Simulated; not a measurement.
Reactions of GeH₁₀Si₃ (`[SiH3][SiH2][SiH2][GeH3]`).

Program: an electronic-structure code. Geometries: PBE0-D4/def2-TZVP. ΔE: electronic, gas phase. CCSD(T)/CBS adds triple-zeta CCSD(T) − MP2 to the extrapolated MP2 energy (def2 sets, frozen cores). This one scheme is used for every species. DFT in def2-TZVPP. B3LYP here is the variant with VWN-RPA as its local correlation; programs differ in this. Elements past krypton have def2 core potentials. For Ge, Sn outer-core shells are correlated without core-valence functions, which leaves a few kJ/mol of doubt a bond. Scalar relativity is left out up to krypton. Each species was taken in one conformer, which may not be the lowest.

```
                                                                                          reaction  CCSD(T)/CBS(def2) (eV)
                            `[SiH3][SiH2][SiH2][GeH3]` + CH₃SH → `CS[SiH2][SiH3]` + `[SiH3][GeH3]`                   -0.43
`[SiH3][SiH2][SiH2][GeH3]` + `[OH][Sn][O][SiH3]` → `[SiH3][O][Sn][O][SiH3]` + `[SiH3][SiH2][GeH3]`                   -0.99
                       `[SiH3][SiH2][SiH2][GeH3]` + `CC=N` → `C/C=N\[SiH3]` + `[SiH3][SiH2][GeH3]`                   -0.20
             `[SiH3][SiH2][SiH2][GeH3]` + `O[SiH](F)F` → `F[SiH](F)O[SiH3]` + `[SiH3][SiH2][GeH3]`                   -0.97
 `[SiH3][SiH2][SiH2][GeH3]` + `[SiH3][GeH2][SiH3]` → `[SiH3][SiH2][SiH2][SiH2][GeH2][SiH3]` + GeH₄                    0.04
                 `[SiH3][SiH2][SiH2][GeH3]` + `O[SiH3]` → `[SiH3][O][GeH3]` + `[SiH3][SiH2][SiH3]`                   -0.10
          `[SiH3][SiH2][SiH2][GeH3]` + `N[SiH](O)O` → `O[SiH](O)[NH][GeH3]` + `[SiH3][SiH2][SiH3]`                       ?
                           `[SiH3][SiH2][SiH2][GeH3]` + `CBO` → `CBO[SiH2][SiH3]` + `[SiH3][GeH3]`                       ?
                     `[SiH3][SiH2][SiH2][GeH3]` + `N=C=O` → `O=C=[N][GeH3]` + `[SiH3][SiH2][SiH3]`                       ?
                             `[SiH3][SiH2][SiH2][GeH3]` + SiH₄ → `[SiH3][SiH2][SiH2][SiH3]` + GeH₄                    0.18
```

(1) Fill in the missing values. (Estimate.)

Largest T1 diagnostic: 0.018, for `N=C=O`.

Answers

(1) Computed: `[SiH3][SiH2][SiH2][GeH3]` + `N[SiH](O)O` → `O[SiH](O)[NH][GeH3]` + `[SiH3][SiH2][SiH3]`: +0.16 eV; `[SiH3][SiH2][SiH2][GeH3]` + `CBO` → `CBO[SiH2][SiH3]` + `[SiH3][GeH3]`: -0.58 eV; `[SiH3][SiH2][SiH2][GeH3]` + `N=C=O` → `O=C=[N][GeH3]` + `[SiH3][SiH2][SiH3]`: -0.16 eV.

Wall-clock times of runs on species here (4 to 20 atoms): PBE0-D4/def2-TZVPP single point (25 runs), 0.35 to 8 s each on 2 to 8 threads, plus one NVIDIA H100 GPU for 3 of the runs; CCSD(T)/def2-TZVPP single point (25 runs), 1 s to 18 min each on 2 to 8 threads, plus one NVIDIA H100 GPU for 5 of the runs; PBE0-D4/def2-TZVP relaxation (25 runs), 2 s to 3.9 min each on 2 to 8 threads, plus one NVIDIA H100 GPU for 3 of the runs; PBE0-D4/def2-TZVP vibrational analysis (22 runs), 7.5 s to 4.1 min each on 2 to 8 threads, plus one NVIDIA H100 GPU for one of the runs. They ran on various AMD EPYC, Arm Neoverse and Intel Xeon processors (where recorded). Some hosts and some GPUs were shared, so the times are rough. The program was a development build.
